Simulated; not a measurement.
Results of a calculation; reference values are marked as such.
All-electron atom: Pu in [Xe] 4f14 5d10 5f6 6s1.5 6p6 7s2 7p0.5 (fractional occupations, a model configuration).

Code: a radial shooting solver on a logarithmic mesh with Libxc functionals. Model: scalar-relativistic Kohn-Sham, LDA (Slater exchange, Perdew-Wang correlation), spin-polarised, spherical densities, finite nucleus; open shells are filled with parallel spins first (spin-orbit coupling, left out, can overturn this in heavy ions); Fermi nuclear charge, rms radius 5.8948 fm.

Energy parts (eV):
| part | energy |
|---|---|
| total | -803659.45 |
| kinetic | 952066.15 |
| electron-nucleus | -2041113.83 |
| Hartree | 298348.55 |
| exchange-correlation | -12960.32 |

Orbitals (lengths in bohr, moments of r in powers of bohr):
\begin{tabular}{lrrr}
orbital & occ. & eigenvalue (eV) & <r^4> \\ \hline
1s up & 1 & -122087.8 & 1.751e-07 \\
1s down & 1 & -122087.8 & 1.751e-07 \\
2s up & 1 & -23021.40 & 0.00002372 \\
2s down & 1 & -23021.35 & 0.00002371 \\
2p up & 3 & -19003.77 & 0.00002201 \\
2p down & 3 & -19003.72 & 0.00002201 \\
3s up & 1 & -5853.940 & 0.0008354 \\
3s down & 1 & -5853.345 & 0.0008353 \\
3p up & 3 & -4743.971 & 0.001010 \\
3p down & 3 & -4743.358 & 0.001010 \\
3d up & 5 & -3807.442 & 0.0007817 \\
3d down & 5 & -3806.943 & 0.0007816 \\
4s up & 1 & -1510.160 & 0.01671 \\
4s down & 1 & -1509.698 & 0.01670 \\
4p up & 3 & -1147.592 & 0.02342 \\
4p down & 3 & -1147.158 & 0.02341 \\
4d up & 5 & -792.3436 & 0.02922 \\
4d down & 5 & -791.8688 & 0.02918 \\
4f up & 7 & -419.6006 & 0.03249 \\
4f down & 7 & -418.9512 & 0.03237 \\
5s up & 1 & -340.2167 & 0.2932 \\
5s down & 1 & -338.1880 & 0.2906 \\
5p up & 3 & -226.6762 & 0.4879 \\
5p down & 3 & -224.0986 & 0.4823 \\
5d up & 5 & -109.9811 & 0.9925 \\
5d down & 5 & -106.8263 & 0.9817 \\
6s up & 1 & -53.0978 & 7.014 \\
6s down & 0.5 & -49.6778 & 7.345 \\
6p up & 3 & -25.9394 & 17.75 \\
6p down & 3 & -23.2977 & 19.72 \\
5f up & 6 & -5.9530 & 12.72 \\
7s up & 1 & -5.2024 & 432.2 \\
7s down & 1 & -4.6146 & 500.8 \\
6d up & 0 & -3.2033 & 254.0 \\
5f down & 0 & -2.7329 & 22.64 \\
6d down & 0 & -2.2002 & 411.2 \\
7p up & 0.5 & -1.6974 & 2250 \\
7p down & 0 & -1.3763 & 2869 \\
\end{tabular}

The highest occupied level is 7p up at -1.697 eV. The configuration is held as typed, so some empty levels lie below it. The density falls to 0.001 e/bohr^3 at r = 5.37 bohr. Summed over all electrons, <r^2> = 108.6 bohr^2, which gives a Langevin (diamagnetic) susceptibility term of -86 x 10^-6 cm^3/mol. The electron density at the nucleus is 7.989e+06 e/bohr^3 (large components only). The spin density at the nucleus is 856.6 e/bohr^3 (1s 2.5, 2s -1.9, 3s -11.6, 4s 8.6, 5s -53.5, 6s 895.6, 7s 16.9).

Cost: the run behind this needed 0.38 s (wall time) on one thread (processor not recorded).
